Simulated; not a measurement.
Reactions of `B[SiH2]N[SiH2]F`.

Calculated with an electronic-structure code (gas phase, PBE0-D4/def2-TZVP geometries, no zero-point term in ΔE). CBS: MP2 limit from def2 TZ/QZ plus the TZ coupled-cluster correction, frozen cores. This one scheme is used for every species. Functionals use def2-TZVPP. For Br outer-core shells are correlated without core-valence functions, which leaves a few kJ/mol of doubt a bond. Scalar relativity is left out up to krypton. Each species was taken in one conformer, which may not be the lowest. Close contacts that the SMILES don't draw, and that count in the energies: Cl···B 2.18 Å in `B[SiH](N)Cl`.

| reaction | CCSD(T)/CBS(def2) (kJ/mol) |
| --- | --- |
| `B[SiH2]N[SiH2]F` + propane → `B[SiH2]N[SiH3]` + `CCCF` | 231 |
| `B[SiH2]N[SiH2]F` + ethylene → `F[SiH2]N[SiH3]` + `BC=C` | ? |
| `B[SiH2]N[SiH2]F` + `O[SiH](F)[SiH3]` → `O[SiH](F)[SiH2]F` + `B[SiH2]N[SiH3]` | ? |
| `B[SiH2]N[SiH2]F` + `N[SiH]([SiH3])Cl` → `F[SiH2]N[SiH2][SiH3]` + `B[SiH](N)Cl` | -1 |
| `B[SiH2]N[SiH2]F` + `CO[SiH](O)F` → `CO[SiH2]N[SiH2]F` + `B[SiH](O)F` | 17 |
| `B[SiH2]N[SiH2]F` + `[SiH3][SiH2]Br` → `B[SiH2]Br` + `F[SiH2]N[SiH2][SiH3]` | -4 |
| `B[SiH2]N[SiH2]F` + `BN` → `BNB` + `F[SiH2]N[SiH3]` | ? |
| `B[SiH2]N[SiH2]F` + `OB[SiH](O)F` → `B[SiH2]BO` + `O[SiH](F)N[SiH2]F` | -49 |
| `B[SiH2]N[SiH2]F` + `C=N` → `BN=C` + `F[SiH2]N[SiH3]` | -148 |
| `B[SiH2]N[SiH2]F` + `[SiH3]S` → `F[SiH2]S[SiH3]` + `B[SiH2]N` | 5 |

Problem. Fill in the missing values. (Estimate.)

Solution. The calculation gave: `B[SiH2]N[SiH2]F` + ethylene → `F[SiH2]N[SiH3]` + `BC=C`: -55.0 kJ/mol; `B[SiH2]N[SiH2]F` + `O[SiH](F)[SiH3]` → `O[SiH](F)[SiH2]F` + `B[SiH2]N[SiH3]`: +35.7 kJ/mol; `B[SiH2]N[SiH2]F` + `BN` → `BNB` + `F[SiH2]N[SiH3]`: -133.2 kJ/mol.

Largest T1 diagnostic: 0.016, for `BN=C`.

Wall-clock times of runs on species here (5 to 14 atoms): PBE0-D4/def2-TZVPP single point (27 runs), 0.5 to 7.5 s each on 2 to 4 threads, plus one NVIDIA H100 GPU for 2 of the runs; PBE0-D4/def2-TZVP vibrational analysis (24 runs), 9 s to 8.5 min each on 2 to 4 threads, plus one NVIDIA H100 GPU for one of the runs. They ran on various AMD EPYC, Arm Neoverse and Intel Xeon processors (where recorded). Some hosts and some GPUs were shared, and the program was a development build.
